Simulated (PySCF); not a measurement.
SiH2FCl, SMILES F[SiH2]Cl. Atoms are numbered in the order given.

```xyz
5

Si     0.5114     0.5551     0.0000
F     -0.7342     1.5518     0.0000
Cl    -0.1834    -1.3707     0.0000
H      1.2828     0.7820    -1.2305
H      1.2828     0.7820     1.2305
```
Charge 0, spin multiplicity 1.

Geometry: B3LYP-D3(BJ)/def2-TZVP.

The numbers are results of PySCF with ωB97X/def2-TZVPD, not measurements.

ESP charges are fitted to the potential on shells at 1.4 to 2.0 van der Waals radii. Atomic charges (e):

| atom | meta-Löwdin | IAO | ESP fit |
|---|---|---|---|
| Si1 | 1.04 | 1.17 | ___ |
| F2 | -0.51 | -0.54 | ___ |
| Cl3 | -0.29 | -0.32 | ___ |
| H4 | -0.12 | -0.15 | ___ |
| H5 | -0.12 | -0.15 | ___ |

Problem. Complete the blanks. (An estimate is asked for; the answer gives what the named calculation found.)

Solution. 
- Si1, ESP fit: 0.34
- F2, ESP fit: -0.19
- Cl3, ESP fit: -0.13
- H4, ESP fit: -0.01
- H5, ESP fit: -0.01
